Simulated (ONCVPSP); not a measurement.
# palladium (Pd): ONCV pseudisation with PBEsol, scalar-relativistic reference atom.

Pd, optimised norm-conserving Vanderbilt (ONCV), made with ONCVPSP 4.0.1 (PBEsol, scalar-relativistic). Core [Ar] 3d10, reference 4s2 4p6 4d9 5s1. Waves: 4s+5s: rc 1.85 bohr, ncon 4, nbas 7, qcut 8.2 1/bohr, 2 projectors; 4p: rc 1.55 bohr, ncon 4, nbas 8, qcut 7.6 1/bohr, 1 projector; 4d: rc 1.70 bohr, ncon 4, nbas 9, qcut 8.5 1/bohr, 2 projectors, debl 3.9 Ha. Local part: polynomial inside 1.05 bohr (lpopt 5, dvloc0 0 Ha). Core correction: polynomial model core, fcfact 0.15.

All-electron outer shells of the reference configuration (PBEsol, scalar-relativistic, ld1.x):

```
shell  level (eV)  outermost node (bohr)  outermost maximum (bohr)
   3d     -329.07                      –                      0.28
   4s      -88.64                   0.45                      0.85
   4p      -54.42                   0.46                      0.91
   4d       -6.70                   0.45                      1.09
   5s       -4.38                   1.15                      2.58
```

Results:

```json
{"Cutoffs needed": "26 Ha and 30 Ha (the cutoffs (Ha) at which the residual kinetic energy of the hardest occupied pseudo-wave falls to 1 and 0.1 mHa per electron)", "Ghost test": "no bound ghost flagged; no localised positive-energy state flagged", "Configuration tests": "1 of 4 tests not solved or not reliable", "rms error of d²Exc/dni dnj": "3.87 mHa without and 1.43 mHa with the model core"}
```

Generation and tests took about 4.3 s on one core of a shared server CPU.
